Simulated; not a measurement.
Reactions of `B[SiH]1OP1`.

Isolated molecules relaxed with PBE0-D4/def2-TZVP; ΔE leaves out vibrations. CCSD(T)/CBS adds triple-zeta CCSD(T) − MP2 to the extrapolated MP2 energy (def2 sets, frozen cores). This one scheme is used for every species. DFT in def2-TZVPP. For As, Ga outer-core shells are correlated without core-valence functions, which leaves a few kJ/mol of doubt a bond. Scalar relativity is left out up to krypton. One conformer a species, not always the lowest. Close contacts that the SMILES don't draw, and that count in the energies: H···B 1.36 Å in `B[As](C)[SiH3]`.

| reaction | CCSD(T)/CBS(def2) (kJ/mol) |
| --- | --- |
| `B[SiH]1OP1` + CH₃OH → `BOC` + `O1[SiH2]P1` | -154 |
| `B[SiH]1OP1` + `[OH][Ga]([Cl])[O][SiH3]` → `B[O][Ga]([Cl])[O][SiH3]` + `O1[SiH2]P1` | -135 |
| `B[SiH]1OP1` + `[SiH3][GaH][SH]` → `B[S][GaH][SiH3]` + `O1[SiH2]P1` | ? |
| `B[SiH]1OP1` + `C[AsH][SiH3]` → `B[As](C)[SiH3]` + `O1[SiH2]P1` | -48 |
| `B[SiH]1OP1` + `C=C[SiH2]N` → `BN[SiH2]C=C` + `O1[SiH2]P1` | -146 |
| `B[SiH]1OP1` + `CC(N)=O` → `BNC(C)=O` + `O1[SiH2]P1` | ? |

Problem. Fill in the missing values. (An estimate is asked.)

Solution. The program gave: `B[SiH]1OP1` + `[SiH3][GaH][SH]` → `B[S][GaH][SiH3]` + `O1[SiH2]P1`: -86.9 kJ/mol; `B[SiH]1OP1` + `CC(N)=O` → `BNC(C)=O` + `O1[SiH2]P1`: -121.7 kJ/mol.

Largest T1 diagnostic: 0.021, for `B[SiH]1OP1`.

Wall times of runs on species here: PBE0-D4/def2-TZVP vibrational analysis (11 runs), 28 s to 5.3 min each. They ran on 2 to 4 threads of various AMD EPYC, Arm Neoverse and Intel Xeon processors (where recorded), plus one NVIDIA H100 GPU for 2 of the runs. Some shared hosts and GPUs; development build.
